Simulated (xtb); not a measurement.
xtb input:

```bash
xtb mol.xyz --gfn 2 --sp --chrg 1 --uhf 0
```
mol.xyz:
```
7

Ge     0.20561840     0.18195587    -0.21402856
C     -0.93860242    -0.82525658     0.96663904
H      1.61218003     0.35669680     0.39971119
H      0.35780422    -0.55646748    -1.55579574
H     -0.38811164     1.58131263    -0.45497256
H     -1.53709267    -0.34655004     1.73158840
H     -0.99295420    -1.90604011     0.92854846
```

Question: Predict the final energy.

Answer: -6.01619 Eh (GFN2-xTB).

This state (charge 1, singlet) is run at the relaxed geometry of the species with charge 0 and multiplicity 2.
